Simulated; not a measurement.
Results of a calculation; reference values are marked as such.
Spin polarisation of the 6p4 shell in Po. Start: [Hg] 6p(up 2, down 2); electrons of 6p are moved from spin down to spin up, other shells keep equal spins. Code: a radial shooting solver on a logarithmic mesh with Libxc functionals. Model: scalar-relativistic Kohn-Sham, r2SCAN, spin-polarised, spherical densities, finite nucleus; meta-GGA in the generalised Kohn-Sham scheme; Fermi nuclear charge, rms radius of each element as measured or else 0.836 A^(1/3) + 0.57 fm.

moment (Bohr magnetons)  E - E(0) (eV)  e(6p up) (eV)  e(6p down) (eV)  6s down minus up (eV)  5d down minus up (eV)
0                                0.000         -5.819           -5.819                 0.000                  0.000
0.5                             -0.050         -6.011           -5.607                  0.373                  0.047
1                               -0.202         -6.184           -5.371                  0.749                  0.093
1.5                             -0.457         -6.339           -5.109                  1.129                  0.139
2                               -0.818         -6.479           -4.817                  1.515                  0.185

At moment 2 the spin-polarisation energy is -0.818 eV and the 6p exchange splitting 1.662 eV, that is 0.831 eV per Bohr magneton; E = -I m^2/4 would give I = 0.818 eV.

Run times: 5 timed runs behind this took 0.24 to 0.26 s of wall time each (median 0.26 s), on one thread (processor not recorded).
